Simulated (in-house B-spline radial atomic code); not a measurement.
Whole-atom quantities along the 39-electron series, configuration [Kr] 4d3. Computed with a B-spline radial code for spherical atoms: non-relativistic Hartree-Fock, average of the configuration, point nuclei.

This level leaves out relativity, spin-orbit splitting included, which matters for heavy ions.

```tsv
ion	Z	E/Z² (Eh)	Σ<r²> (bohr²)	n(0)/Z³ (bohr⁻³)	Lamb diamagnetic shielding (ppm)	repulsion over attraction
Am56+	95	-2.8016	1.6408	0.72324	10286.2	0.081408
Cm57+	96	-2.8068	1.5978	0.72349	10404.9	0.080636
Bk58+	97	-2.8119	1.5565	0.72374	10523.6	0.079878
Cf59+	98	-2.8169	1.5167	0.72398	10642.4	0.079134
Es60+	99	?	?	?	?	?
Fm61+	100	?	?	?	?	?
Md62+	101	-2.8313	1.4063	0.72467	10998.6	0.076981
No63+	102	-2.8359	1.3722	0.7249	11117.3	0.076288
```

**Question.** Fill in the row of Es60+.

**Answer.** E/Z² (Eh): -2.8218; Σ<r²> (bohr²): 1.4785; n(0)/Z³ (bohr⁻³): 0.72421; Lamb diamagnetic shielding (ppm): 10761.1; repulsion over attraction: 0.078403.

**Question.** Fill in the row of Fm61+.

**Answer.** E/Z² (Eh): -2.8266; Σ<r²> (bohr²): 1.4418; n(0)/Z³ (bohr⁻³): 0.72445; Lamb diamagnetic shielding (ppm): 10879.8; repulsion over attraction: 0.077686.

**Question.** With what power of Z does the column «Σ<r²> (bohr²)» change over this range?

**Answer.** A fit of the logarithm of its size against log Z from Z = 95 to 102 has slope -2.51. Unscreened non-relativistic hydrogenic orbitals would give -2.

Cost: 8 timed runs behind this took 0.04 to 0.07 s of wall time each (median 0.07 s), on one thread (processor not recorded).
